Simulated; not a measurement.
Reactions of CH8OSi3, SMILES `O=C[SiH2][SiH2][SiH3]`.

Calculated with an electronic-structure code (gas phase, PBE0-D4/def2-TZVP geometries, no zero-point term in ΔE). CBS: MP2 limit from def2 TZ/QZ plus the TZ coupled-cluster correction, frozen cores. This one scheme is used for every species. Elements past krypton have def2 core potentials. For Ge, In outer-core shells are correlated without core-valence functions, which leaves a few kJ/mol of doubt a bond. Scalar relativity is left out up to krypton. Each species was taken in one conformer, which may not be the lowest.

Question: Order these by ΔE at CCSD(T)/CBS, lowest first. (Estimate.)
A. `O=C[SiH2][SiH2][SiH3]` + `FC1=NCO1` → `O=C[SiH2][SiH2]F` + `[SiH3]C1=NCO1`
B. `O=C[SiH2][SiH2][SiH3]` + `FC[SiH](F)Cl` → `FC[SiH]([SiH3])Cl` + `O=C[SiH2][SiH2]F`
C. `O=C[SiH2][SiH2][SiH3]` + `CB(C)O` → `CB(C)OC=O` + trisilane
D. `O=C[SiH2][SiH2][SiH3]` + `OC(O)F` → `O=C[SiH2]F` + `OC(O)[SiH2][SiH3]`
E. `O=C[SiH2][SiH2][SiH3]` + `[SiH3][GeH3]` → `[SiH3][SiH2][SiH2][SiH2][GeH3]` + `C=O`
F. `O=C[SiH2][SiH2][SiH3]` + `[OH][Al]([Cl])[Cl]` → `[SiH3][O][Al]([Cl])[Cl]` + `O=C[SiH2][SiH3]`
G. `O=C[SiH2][SiH2][SiH3]` + `O[CH2][GeH3]` → `O[CH2][GeH2][SiH3]` + `O=C[SiH2][SiH3]`
H. `O=C[SiH2][SiH2][SiH3]` + `[AlH2][CH2][InH2]` → `O=C[SiH2][CH2][InH2]` + `[AlH2][SiH2][SiH3]`

Answer: A (-1.61 eV), D (-1.17 eV), F (-0.98 eV), E (-0.35 eV), C (-0.20 eV), G (-0.05 eV), H (+0.06 eV), B (+0.36 eV).

Largest T1 diagnostic: 0.016, for `O=C[SiH2][SiH3]`.

Wall times of runs on species here (4 to 17 atoms): PBE0-D4/def2-TZVP relaxation (23 runs), 3.3 s to 2.3 min each on 2 to 4 threads, plus one NVIDIA H100 GPU for 3 of the runs; PBE0-D4/def2-TZVP vibrational analysis (14 runs), 4 s to 3.7 min each on 2 to 4 threads, plus one NVIDIA H100 GPU for one of the runs. They ran on various AMD EPYC, Arm Neoverse and Intel Xeon processors (where recorded). Some hosts and some GPUs were shared, and the program was a development build.
